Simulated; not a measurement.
**Energy profile**

The step: CH₅ClSi ([CH3][SiH2][Cl]) + NH₃ → SiNH₄Cl ([NH2][SiH2][Cl]) + CH₄; bonds formed: Si1–N7, C2–H6; bonds broken: Si1–C2, H6–N7 (atoms numbered as in the saddle structure below).

Si1  (-0.865, 0.286, -0.358)
C2  (0.516, -1.138, 0.613)
H3  (-0.936, 0.213, -1.834)
H4  (-1.597, 1.199, 0.549)
Cl5  (-2.330, -1.296, -0.110)
H6  (0.818, 0.045, 0.210)
N7  (0.687, 1.351, -0.368)
H8  (-0.071, -1.295, 1.516)
H9  (1.578, -1.133, 0.906)
H10  (0.374, -1.956, -0.089)
H11  (1.119, 1.554, -1.258)
H12  (0.707, 2.171, 0.223)
(Å)

Electronic energies by CCSD(T) at an estimated basis limit (MP2 extrapolated from triple and quadruple zeta, plus CCSD(T) − MP2 in triple zeta), on PBE0-D4/def2-TZVP structures; CH8ClNSi, singlet; no counterpoise correction. Computed with an electronic-structure code (basis: def2-TZVPP and def2-QZVPP); correlated methods freeze the cores. Extrapolation: Hartree–Fock as exp(−7.88 √X), correlation as X^−2.97.

Problem. Give the profile in kcal/mol, counted from the separated reactants. (Judge from chemistry; the value comes from the calculation.)

Solution. The calculation gives:
| point | kcal/mol |
| --- | --- |
| separated: CH5ClSi (linked as [CH3][SiH2][Cl]; Si1, C2, H3, H4, Cl5, H8, H9, H10; singlet) + NH3 (H6, N7, H11, H12; singlet) | 0.00 |
| start structure | -3.69 |
| saddle | 54.84 |
| end structure | -15.66 |
| separated: SiNH4Cl (linked as [NH2][SiH2][Cl]; Si1, H3, H4, Cl5, N7, H11, H12; singlet) + CH4 (C2, H6, H8, H9, H10; singlet) | -14.68 |

No T1 diagnostic of these runs exceeds 0.010.

For scale, one of the runs: CCSD(T)/def2-TZVPP, 258 basis functions, launched by `dft run in.yaml --threads 4 --pin off --events-out ev --progress --plain --max-ram 9574MiB`. Time: 110 s of wall clock on 4 CPU threads of an Arm Neoverse V2; the host was shared. Peak host memory: 5.7 GiB.
